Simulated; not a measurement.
Reactions of H₄OSiZn, SMILES `[SiH3][O][ZnH]`.

Calculated with an electronic-structure code (gas phase, PBE0-D4/def2-TZVP geometries, no zero-point term in ΔE). CBS: MP2 limit from def2 TZ/QZ plus the TZ coupled-cluster correction, frozen cores. This one scheme is used for every species. Functionals use def2-TZVPP. Elements past krypton have def2 core potentials. For Ga, Ge, In outer-core shells are correlated without core-valence functions, which leaves a few kJ/mol of doubt a bond. Scalar relativity is left out up to krypton. One conformer a species, not always the lowest.

```
                                                      reaction  B2PLYP (kcal/mol)  r2SCAN-D4 (kcal/mol)  HF/CBS(def2) (kcal/mol)  ωB97X-V (kcal/mol)
              `[SiH3][O][ZnH]` + CH₃SH → `C[S][ZnH]` + silanol               -1.1                  -2.6                      0.1                -1.5
  `[SiH3][O][ZnH]` + `[SH][GaH2]` → `[ZnH][S][GaH2]` + silanol               -6.1                  -7.9                     -5.7                -6.7
  `[SiH3][O][ZnH]` + `[OH][GeH3]` → `[ZnH][O][GeH3]` + silanol                2.8                   2.8                      4.3                 3.1
`[SiH3][O][ZnH]` + `NC[SiH3]` → `N[CH]([SiH3])[ZnH]` + silanol               26.3                  24.2                     33.4                26.0
  `[SiH3][O][ZnH]` + `[OH][InH2]` → `[OH][InH][ZnH]` + silanol                1.5                   2.1                      2.9                 2.6
```

(1) Give the CCSD(T)/CBS values in the same order. (Best estimate.)

Largest T1 diagnostic: 0.017, for `[OH][InH][ZnH]`.

Results:

(1) The program gave: -2.0, -7.9, 3.0, 25.5, 1.3 kcal/mol.

Wall times of runs on species here (5 to 11 atoms): PBE0-D4/def2-TZVPP single point (12 runs), 0.35 to 4 s each; wB97X-V/def2-TZVPP single point (12 runs), 0.9 to 10 s each; CCSD(T)/def2-TZVPP single point (6 runs), 1.4 to 38 s each; PBE0-D4/def2-TZVP vibrational analysis (11 runs), 7.5 to 86 s each. They ran on 2 to 4 threads of various AMD EPYC, Arm Neoverse and Intel Xeon processors (where recorded). Some hosts were shared, so the times are rough. The program was a development build.
